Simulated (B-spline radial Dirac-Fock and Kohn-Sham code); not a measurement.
X-ray scattering factor of Gd⁵¹⁺

System: Gd⁵¹⁺ in the configuration [Ne] 3s2 3p1.

Input file task.json (cfg lists n, l and occupation; rrms is the nuclear radius in fm):

```json
{"items": [{
  "Z": 64,
  "q": 51,
  "cfg": [[1, 0, 2], [2, 0, 2], [2, 1, 6], [3, 0, 2], [3, 1, 1]],
  "A": 158,
  "rrms": 5.1569,
  "do": ["scatter"],
  "s": [0.0, 0.09, 0.12, 0.14, 0.18, 0.22, 0.27, 0.33, 0.41, 0.51, 0.63, 0.77, 0.95, 1.18, 1.45, 1.79, 2.21, 2.72, 3.36, 4.14, 5.11, 6.31, 7.78],
  "pz": [0, 0.1, 0.14, 0.2, 0.28, 0.39, 0.55, 0.77, 1.1, 1.5, 2.1, 3.0, 4.2, 5.9, 8.2, 12.0, 16.0, 23.0, 32.0, 45.0, 63.0],
  "hv_scatter": [1000, 5000, 10000, 17479.3, 20000, 100000, 200000, 500000]
}]}
```

Command: `python xray_run.py task.json out`

These are calculated numbers from an atomic code on a B-spline grid; the model is configuration-average Dirac-Fock orbitals. f₀ is the Fourier transform of the spherical electron density, S the Waller-Hartree incoherent function, and s = sin θ/λ.

```tsv
s (Å⁻¹)	f₀	S
0	13.000	0.000
0.09	12.986	0.020
0.12	12.975	0.036
0.14	12.966	0.049
0.18	12.945	0.081
0.22	12.917	0.120
0.27	12.876	0.179
0.33	12.816	0.265
0.41	12.718	0.403
0.51	12.569	0.610
0.63	12.354	0.899
0.77	12.059	1.279
0.95	11.624	1.810
1.18	11.003	2.505
1.45	10.229	3.283
1.79	9.260	4.146
2.21	8.168	5.035
2.72	7.062	5.951
3.36	5.965	6.976
4.14	4.883	8.078
5.11	3.756	9.201
6.31	2.687	10.212
7.78	1.884	10.994
```

f₀ starts at the number of electrons, 13, and has fallen to half at s ≈ 3.05 Å⁻¹. The sum of ⟨r²⟩ over the electrons is 0.2330 bohr².
